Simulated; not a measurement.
Q: Neutral seaborgium: order these configurations by energy. All-electron calculation, scalar-relativistic Kohn-Sham, PBE, spin-polarised, spherical densities, finite nucleus; Fermi nuclear charge, rms radius of each element as measured or else 0.836 A^(1/3) + 0.57 fm. Program: a radial shooting solver on a logarithmic mesh with Libxc functionals. Open shells are filled with parallel spins first. [Rn] 5f14 6d3 7s2 7p1; [Rn] 5f14 6d4 7s1 7p1; [Rn] 5f14 6d4 7s2; [Rn] 5f14 6d5 7s1.

A: From the lowest, in eV above it: [Rn] 5f14 6d4 7s2 0.000; [Rn] 5f14 6d5 7s1 0.888; [Rn] 5f14 6d3 7s2 7p1 3.581; [Rn] 5f14 6d4 7s1 7p1 3.982.

Cost: 4 timed runs behind this took 0.32 to 4 s of wall time each, on one thread (processor not recorded).
